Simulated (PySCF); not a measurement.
Someone meant to run PySCF with HF/pcseg-1 on As (SMILES [As-]), charge -1, triplet (in this run its highest filled SCF level lies above zero, so its values depend strongly on the basis, on diffuse functions most of all).

PySCF was given this input:
```python
from pyscf import gto, scf

mol = gto.M(
    atom='''
As    0.000000    0.000000    0.000000
''',
    basis='pcseg-1',
    charge=0,
    spin=2,
    verbose=5,
)

mf = scf.UHF(mol)
mf.kernel()
```

What the program printed (banner, timings and long lists left out):

```
Traceback (most recent call last):
  File "input.py", line 3, in <module>
  File "site-packages/pyscf/gto/mole.py", line 119, in M
  File "site-packages/pyscf/gto/mole.py", line 2604, in build
  File "site-packages/pyscf/gto/mole.py", line 2392, in nelec
RuntimeError: Electron number 33 and spin 2 are not consistent
Note mol.spin = 2S = Nalpha - Nbeta, not 2S+1
```

What went wrong, and how is it mended?

The charge was typed as 0. The program stops before any SCF cycle: `RuntimeError: Electron number 33 and spin 2 are not consistent`. Mend: charge=-1.
```diff
     basis='pcseg-1',
-    charge=0,
+    charge=-1,
     spin=2,
```
The mended run converges to -2233.87430 Eh.
